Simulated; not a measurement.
Fr2+, 85 electrons, occupied as [Hg] 6p5 (the NIST ground configuration).

Method: scalar-relativistic Kohn-Sham, LB94 model potential, spin-polarised, spherical densities, finite nucleus; open shells are filled with parallel spins first (spin-orbit coupling, left out, can overturn this in heavy ions); Fermi nuclear charge, rms radius 5.6951 fm; computed with a radial shooting solver on a logarithmic mesh with Libxc functionals.

Energy parts (eV):
| part | energy |
|---|---|
| kinetic | 760913.77 |
| electron-nucleus | -1657936.60 |
| Hartree | 248837.16 |
(The LB94 potential has no energy functional, so no total or exchange-correlation energy is given.)

Orbitals (lengths in bohr, moments of r in powers of bohr):
orbital  occ.  eigenvalue (eV)      <r>      <r^2>
1s up       1        -101647.5  0.01478  0.0003048
1s down     1        -101647.5  0.01478  0.0003048
2s up       1        -18635.15  0.06213   0.004585
2s down     1        -18635.13  0.06213   0.004585
2p up       3        -15768.99  0.05708   0.003991
2p down     3        -15768.97  0.05708   0.003991
3s up       1        -4621.715   0.1603    0.02939
3s down     1        -4621.695   0.1603    0.02939
3p up       3        -3813.608   0.1632    0.03090
3p down     3        -3813.589   0.1632    0.03090
3d up       5        -3048.726   0.1481    0.02564
3d down     5        -3048.709   0.1481    0.02564
4s up       1        -1135.795   0.3505     0.1385
4s down     1        -1135.771   0.3505     0.1385
4p up       3        -872.2955   0.3753     0.1598
4p down     3        -872.2774   0.3753     0.1598
4d up       5        -585.3247   0.3913     0.1762
4d down     5        -585.3112   0.3913     0.1762
4f up       7        -273.5699   0.3958     0.1849
4f down     7        -273.5554   0.3958     0.1849
5s up       1        -246.5977   0.7466     0.6237
5s down     1        -246.5491   0.7467     0.6240
5p up       3        -167.7900   0.8446     0.8015
5p down     3        -167.7722   0.8450     0.8024
5d down     5         -81.4256    1.027      1.201
5d up       5         -81.3515    1.026      1.199
6s down     1         -50.3948    1.705      3.256
6s up       1         -50.2964    1.712      3.284
6p up       3         -32.7049    2.135      5.122
6p down     2         -32.5936    2.123      5.068

The highest occupied level is 6p down at -32.594 eV. Spin moment in Bohr magnetons: 1. Summed over all electrons, <r^2> = 56.22 bohr^2, which gives a Langevin (diamagnetic) susceptibility term of -44.5 x 10^-6 cm^3/mol. The electron density at the nucleus is 4.464e+06 e/bohr^3 (large components only). The spin density at the nucleus is -7.510 e/bohr^3 (1s -0.620, 2s 0.598, 3s 0.393, 4s 0.483, 5s 0.285, 6s -8.649). The density falls to 0.001 e/bohr^3 at r = 3.95 bohr.

Time and hardware: the run behind this took 2.2 s of wall time on one thread (processor not recorded).
